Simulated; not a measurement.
Born–Oppenheimer molecular dynamics of CH8AsB (11 atoms, charge 0, multiplicity 1). It starts at the highest image of a converged band, a first-order saddle point between two minima.

Level of theory: UKS BLYP/def2-SVP.

| Property | Result |
| --- | --- |
| ensemble | NVE (velocity Verlet) |
| time step | 0.5 fs |
| steps asked | 200 |
| starting velocities drawn for | 100 K |
| seed | 8368 |

First frame:

```xyz
11
Properties=species:S:1:pos:R:3
B 0.293 -0.231 -0.825
C 0.864 -0.573 0.871
H 1.158 0.441 -1.341
H -0.050 -1.298 -1.284
H -0.236 0.170 0.269
As -1.518 1.020 -1.067
H 1.728 -1.189 0.561
H 0.192 -1.188 1.498
H 1.231 0.298 1.446
H -1.196 2.186 -0.097
H -2.465 0.364 -0.030
```

Problem. What does the run give?

Solution. All steps were run.

* steps done: 200
* time covered: 100 fs
* mean temperature over the second half: 503 K
* spread of the potential energy over the second half: 6.2 meV per atom
* mean potential energy of the second half above the start: -42.6 meV per atom

The conserved energy stayed within 0.049 meV per atom of its start (net change 0.0055 meV per atom), so the integration is sound. The system heated up, since it started high on the potential surface and ran downhill. A run of 0.1 ps of so small a system gives no equilibrium averages. The orbitals stay closed-shell, which can raise the energy where a bond breaks towards radicals; this wasn't checked here.

Problem. What happens to the structure?

Solution. The step under study would form B1–As6, C2–H5 and break B1–C2, H5–As6. These pairs go: B1–As6 2.21 → 3.71 Å, C2–H5 1.46 → 3.11 Å, B1–C2 1.82 → 1.59 Å, H5–As6 2.04 → 1.51 Å. In the last frame they stand as before the step (other bonds may differ from the relaxed reactants and products). Also parted: B1–H5 1.28 → 2.50 Å. It ends as AsH3 + CH5B. Pairs count as bonded within 1.25 times the sum of covalent radii (0.12 Å more for H–H). The details hang on the random start.

Problem. How do temperature and energy run in time?

Solution. 
| time (fs) | T (K) | potential energy less start (eV) | conserved less start (meV/atom) |
| --- | --- | --- | --- |
| 0.0 | 100 | 0.000 | 0.00 |
| 5.0 | 53 | 0.055 | 0.03 |
| 10.0 | 41 | 0.069 | 0.03 |
| 15.0 | 61 | 0.046 | 0.03 |
| 20.0 | 85 | 0.018 | 0.03 |
| 25.0 | 160 | -0.069 | 0.02 |
| 30.0 | 203 | -0.119 | 0.04 |
| 35.0 | 283 | -0.213 | 0.01 |
| 40.0 | 245 | -0.169 | 0.04 |
| 45.0 | 371 | -0.315 | 0.00 |
| 50.0 | 423 | -0.375 | 0.01 |
| 55.0 | 389 | -0.336 | 0.03 |
| 60.0 | 438 | -0.393 | 0.01 |
| 65.0 | 469 | -0.429 | 0.03 |
| 70.0 | 541 | -0.514 | 0.00 |
| 75.0 | 512 | -0.479 | 0.03 |
| 80.0 | 515 | -0.482 | 0.04 |
| 85.0 | 589 | -0.569 | -0.01 |
| 90.0 | 545 | -0.518 | 0.03 |
| 95.0 | 535 | -0.505 | 0.02 |
| 100.0 | 580 | -0.558 | 0.01 |

Run time: 7.5 min on 4 threads of Arm Neoverse N1, on a shared host, peak memory 0.2 GiB.
